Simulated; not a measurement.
Reactions of C$_{3}$H$_{5}$N, SMILES `CC1C=N1`.

Program: an electronic-structure code. Geometries: PBE0-D4/def2-TZVP. ΔE: electronic, gas phase. CCSD(T)/CBS is the MP2 limit (def2-TZVPP, def2-QZVPP) plus CCSD(T) − MP2 in def2-TZVPP, frozen cores. This one scheme is used for every species. DFT in def2-TZVPP. B3LYP here is the variant with VWN-RPA as its local correlation; programs differ in this. Each species was taken in one conformer, which may not be the lowest.

```
                               reaction  B3LYP-D4 (eV)  CCSD(T)/CBS(def2) (eV)
                  `CC1C=N1` → `C1=NCC1`          -0.47                   -0.49
                   `CC1C=N1` → `C=C=CN`          -0.48                   -0.27
`CC1C=N1` + SiH₄ → `[SiH3]C1C=N1` + CH₄          -0.27                   -0.26
                  `CC1C=N1` → `C1=CNC1`          -0.13                   -0.13
```

Largest T1 diagnostic: 0.012, for `[SiH3]C1C=N1`.

Wall times of runs on species here: PBE0-D4/def2-TZVP vibrational analysis (7 runs), 1.7 s to 2.6 min each. They ran on 2 threads of various Arm Neoverse processors (where recorded). Some shared hosts; development build.
